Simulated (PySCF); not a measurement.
**SiGeBH5O3F2**

SiGeBH5O3F2 is a molecule drawn to mimic a surface site (built as: Si site whose three back bonds go to GeH3, F, OB(OH)2; end group F), neutral, singlet. The structure, one conformer, was relaxed in the gas phase by PBE0-D3(BJ)/def2-SVP. No frequency run checks that it is a minimum.

SMILES: OB(O)O[Si](F)(F)[GeH3]

```xyz
13

Si    0.701    0.241   -0.651
Ge    0.303   -1.590   -2.076
F     2.239    0.717   -0.717
O     0.291   -0.045    0.900
B    -0.406    0.654    1.871
O    -0.442    0.114    3.111
O    -1.041    1.829    1.611
F    -0.164    1.544   -1.123
H    -1.182   -1.971   -1.984
H     0.646   -1.196   -3.520
H     1.171   -2.777   -1.638
H    -0.947    0.666    3.715
H    -0.967    2.113    0.692
```
Atom numbers follow the order of the file, from 1.

Shieldings: GIAO PBE0/pcSseg-1. Shifts are against computed references at the same level: H TMS (σ 31.27 ppm), Si TMS (σ 352.0 ppm). Core levels by delta-SCF with SCAN, pcX-2 on the ionised atom and pcseg-1 elsewhere, spin-free X2C (2p3/2 is the spin-free 2p value less a third of a first-order spin-orbit splitting); from the vacuum level, for chosen atoms.

Question: Give the shieldings and core levels atom by atom.

Answer: 
```csv
atoms,bonded to,σ (ppm),δ (ppm),core level (eV)
Si1,2 F + 1 Ge + 1 O,384.6,-32.6,2p3/2 109.35
Ge2,1 Si + 3 H,1695.3,-,-
F3,1 Si,284.3,-,1s 692.81
O4,1 B + 1 Si,204.7,-,1s 538.88
B5,3 O,83.4,-,1s 198.73
O6,1 B + 1 H,244.3,-,-
O7,1 B + 1 H,238.1,-,-
F8,1 Si,301.4,-,1s 693.00
H9 H10 H11,1 Ge,27.73,3.54,-
H12,1 O,28.04,3.23,-
H13,1 O,26.95,4.32,-
```

Values are those of this one static structure, with the three H of a rotating XH3 group averaged; atoms that internal rotation interchanges would show their mean in an NMR spectrum.

Question: By CAM-B3LYP/def2-SVPD (TDDFT singlets, Tamm-Dancoff triplets, ionisation by delta-SCF), where does absorption start, and what does vertical ionisation take?

Answer: The lowest singlet lies at 7.97 eV (f 0.061), the strongest of the first 6 at 8.11 eV (f 0.125), the lowest triplet at 6.94 eV; vertical ionisation takes 11.43 eV.

Shieldings and excitations lack spin-orbit coupling, which matters at and next to atoms heavier than Zn.

The 3 runs behind this took 8.6 min in all, one thread each of Arm Neoverse V1 on a shared host, launched as `OMP_NUM_THREADS=1 python cluster_run.py task.json out`.
